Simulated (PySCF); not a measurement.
Species: C₂H₉NSeSi.
Bonds: C1–N2, N2–C3, N2–Si4, Si4–Se5. Hydrogens: H6, H7, H8 on C1; H9, H10, H11 on C3; H12, H13 on Si4; H14 on Se5.

Method: PBE0-D3(BJ)/def2-SVP geometry optimisation, gas phase (PySCF 2.14.0).

Entries marked ? are missing. Bonds in one row agree within 0.01 Å.

| coordinate | value |
| --- | --- |
| C1–N2, N2–C3 | ? |
| N2–Si4 | ? |
| Si4–Se5 | ? |
| C1–H6 and 5 like bonds | 1.105 Å |
| Si4–H12, Si4–H13 | 1.495 Å |
| Se5–H14 | 1.470 Å |
| N2–C1–H6 | 111.0° |
| H6–C1–H7 | ? |
| C1–N2–C3 | 114.7° |
| C1–N2–Si4 | 122.8° |
| C3–N2–Si4 | 121.7° |
| N2–C3–H9 | 112.6° |
| N2–C3–H11 | 110.4° |
| N2–Si4–Se5 | 109.8° |
| N2–Si4–H12 | ? |
| N2–Si4–H13 | ? |
| Se5–Si4–H12 | ? |
| Se5–Si4–H13 | ? |
| H12–Si4–H13 | 109.7° |
| Si4–Se5–H14 | 93.1° |

**Question.** Fill in the missing values.

**Answer.** 
- C1–N2, N2–C3 = 1.441 Å, drawn single (N-methyl carbon to silicon-bound nitrogen); 0.03 Å below the sum of covalent radii, 1.47 Å.
- N2–Si4 = 1.726 Å, drawn single (silicon-bound nitrogen to SiH2 silicon); 0.09 Å below the sum of covalent radii, 1.82 Å.
- Si4–Se5 = 2.296 Å, drawn single (ends: SiH2 silicon; selenium bonded to Si and H); 0.01 Å below the sum of covalent radii, 2.31 Å.
- H6–C1–H7 = 107.2°, at the N-methyl carbon; the outer atoms are 1.783 Å apart.
- N2–Si4–H12 = 116.0°, at the SiH2 silicon; the outer atoms are 2.737 Å apart.
- N2–Si4–H13 = 105.6°, at the SiH2 silicon; the outer atoms are 2.567 Å apart.
- Se5–Si4–H12 = 104.3°, at the SiH2 silicon; the outer atoms are 3.035 Å apart.
- Se5–Si4–H13 = 111.6°, at the SiH2 silicon; the outer atoms are 3.165 Å apart.

Radii are Cordero's, carbon taken as 0.76, 0.73 or 0.69 Å for four, three, and two or fewer neighbours.

Stationary, but not proved a minimum. One conformer, not necessarily the lowest (C1–N2–Si4–Se5 -136°, N2–Si4–Se5–H -128°).

The run took 2.0 min of wall time on one thread, AMD EPYC 7R13 (x86_64), shared host with 192 logical CPUs at a one-minute load of 74, and the process peaked at 0.54 GiB of memory. This is the geometry optimisation.
